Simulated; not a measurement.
Kinetic energies: the exact non-interacting value of the Kohn-Sham orbitals and orbital-free approximations, as 100 (|E| - |E exact|)/|E exact|, negative where the magnitude is too small. Species: Mo [Kr] 4d5 5s1; Li2+ 1s1; Hs+ [Rn] 5f14 6d5 7s2; La27+ [Ar] 3d10 4s2. Calculated with a radial shooting solver on a logarithmic mesh with Libxc functionals: non-relativistic Kohn-Sham, exchange-only B88, spin-polarised, spherical densities, point nucleus. Every spin shell is full or empty, so the densities are truly spherical. Functionals are evaluated on that one density, not self-consistently.

functional            Mo     Li2+      Hs+    La27+
exact (hartree)  3975.61  4.49238  37553.9  7863.86
Thomas-Fermi       -5.57    -8.49    -4.18    -5.22
von Weizsacker    -55.96    0.00   -68.01   -57.98
TF + vW           +38.46   +91.51   +27.81   +36.80
TF + vW/9          -0.68    +2.62    -0.62    -0.55
TF + vW/5          +3.23   +11.51    +2.22    +3.18
LC94               +0.07    +2.13    +0.04    +0.18
APBEK              +0.14    +1.98    +0.06    +0.23
revAPBEK           +0.34    +2.87    +0.17    +0.42
Perdew 92          -0.67    +2.64    -0.62    -0.55
Pearson            -0.97    -2.44    -0.75    -0.85
LKT               +20.54   +62.40   +14.23   +19.64
PG1               +16.18   +55.05   +11.06   +15.51
DePristo-Kress     -0.06    +2.74    -0.20    +0.01
Ernzerhof          -0.37    +6.49    -0.44    -0.25

Cost: 4 timed runs behind this needed 0.04 to 0.32 s of wall time each, on one thread (processor not recorded).
